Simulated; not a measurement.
A rate constant, worked out

An elementary step of CH8OSi2, closed shell (CH₈OSi₂ ([CH3][SiH]([OH])[SiH3]) → Si₂H₄O ([O][SiH][SiH3]) + CH₄; Si–C, O–H broken or loosened, C–H formed or tightened). The start structure is the reactant molecule, and the electronic barrier above it is 2.999 eV by CCSD(T) at an estimated basis limit (MP2 extrapolated from triple and quadruple zeta, plus CCSD(T) − MP2 in triple zeta). Program: an electronic-structure code. Basis: def2-TZVPP and def2-QZVPP. Cores are frozen in the correlated methods. Extrapolation: Hartree–Fock as exp(−7.88 √X), correlation as X^−2.97. Harmonic wavenumbers at PBE0-D4/def2-TZVP, in cm⁻¹:

Start: 91, 131, 160, 171, 190, 252, 411, 481, 507, 662, 705, 753, 776, 841, 859, 909, 933, 937, 949, 1273, 1444, 1448, 2163, 2206, 2216, 2225, 3043, 3124, 3135, 3915.

Saddle: 1451i, 86, 102, 136, 179, 360, 417, 459, 487, 514, 574, 704, 793, 826, 877, 930, 934, 1108, 1121, 1258, 1444, 1448, 1963, 2166, 2210, 2225, 2234, 3023, 3104, 3181.

(1) Work out the transition-state-theory rate constant at 900 K from these numbers alone (harmonic vibrations; rotation, path degeneracy and anharmonicity left out), and the Wigner tunnelling factor. Use 1 cm⁻¹ = 1.2398 × 10⁻⁴ eV and k_B = 8.617 × 10⁻⁵ eV/K.

The T1 diagnostic stays at or below 0.018.

Results:

(1) Zero-point energies, half the sums: start 36910/2 cm⁻¹ = 2.2881 eV; saddle, real modes only, 34863/2 cm⁻¹ = 2.1612 eV.
Barrier with zero-point energy: 2.999 + 2.1612 − 2.2881 = 2.8721 eV.
k_BT = 0.07756 eV, so the barrier is 37.03 k_BT.
Vibrational partition functions from the zero-point level, ln q = −Σ ln(1 − exp(−hν/k_BT)): start 14.594, saddle 13.607.
k = (k_BT/h) exp(ln q‡ − ln q) exp(−E0/k_BT), with log₁₀(k_BT/h in s⁻¹) = 13.27: log₁₀ k = 13.27 + (-0.987 − 37.03)/2.3026 = -3.24, so k ≈ 6 × 10^(-4) s⁻¹.
Wigner factor: 1 + (hν‡/k_BT)²/24 = 1 + (2.32)²/24 = 1.22. A change of 1 kcal/mol (0.043 eV) in the barrier would change k by a factor of 1.7 at this temperature.

Labels in which every atom is bracketed show which atoms are joined, not bond orders.

For scale, one of the runs: CCSD(T)/def2-TZVPP, 258 basis functions (an equivalent command: `dft run in.yaml --threads 4`). Time: 110 s of wall clock on 4 CPU threads; the host was shared. Peak host memory: 5.6 GiB.
